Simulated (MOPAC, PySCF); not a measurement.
[V(=O)(OCH3)3], neutral singlet in the gas phase. 

Cartesian coordinates (Å):
```xyz
17

V     -0.7131    -0.5729    -0.4995
O      0.4161     0.4535    -0.0797
O     -1.1416    -0.2660    -2.1881
C     -0.6940     0.6597    -3.1487
H      0.1011     1.3243    -2.7397
H     -1.5437     1.2921    -3.4921
H     -0.2865     0.1212    -4.0340
O     -0.0775    -2.2117    -0.3044
C      1.1501    -2.7317     0.1454
H      1.8665    -1.9216     0.4128
H      1.6084    -3.3637    -0.6485
H      0.9865    -3.3713     1.0422
O     -2.1101    -0.3203     0.5558
C     -2.3755     0.5668     1.6156
H     -3.2559     1.2022     1.3685
H     -1.5054     1.2307     1.8235
H     -2.6139    -0.0064     2.5400
```
Charge 0, multiplicity 1.

All levels are single points at this geometry (BP86-D3(BJ)/def2-SVP); Pople sets use spherical d functions. Orbital energies aren't observables, and empty levels follow the basis.

```csv
level,HOMO (eV),LUMO (eV),gap (eV),dipole (D),"vertical IE, Delta-SCF (eV)"
B3LYP-D3(BJ)/def2-TZVP in PySCF,-7.69,-2.21,5.49,0.61,–
PBE-D3(BJ)/def2-TZVP in PySCF,-6.42,-2.74,3.68,0.54,–
TPSSh-D3(BJ)/def2-TZVP in PySCF,-7.11,-2.40,4.71,0.58,–
B3LYP/3-21G in PySCF,-7.14,-1.69,5.45,1.20,–
B3LYP/6-311+G** (LANL2DZ on V) in PySCF,-7.72,-2.48,5.23,0.92,–
B3LYP/LANL2DZ in PySCF,-7.53,-2.30,5.23,1.34,–
BP86/6-31G* (LANL2DZ on V) in PySCF,-6.32,-2.72,3.60,0.77,–
M06-2X/6-31G* (LANL2DZ on V) in PySCF,-9.24,-1.13,8.11,1.05,–
PBE/6-31G* (LANL2DZ on V) in PySCF,-6.20,-2.61,3.59,0.77,–
SVWN5/6-31G* (LANL2DZ on V) in PySCF,-6.33,-2.73,3.59,0.81,8.99
HF/3-21G in PySCF,-11.43,1.97,13.40,1.57,–
HF/STO-3G in PySCF,-8.54,7.45,15.99,0.49,–
PM6 in MOPAC,-9.80,1.44,11.24,0.15,–
```
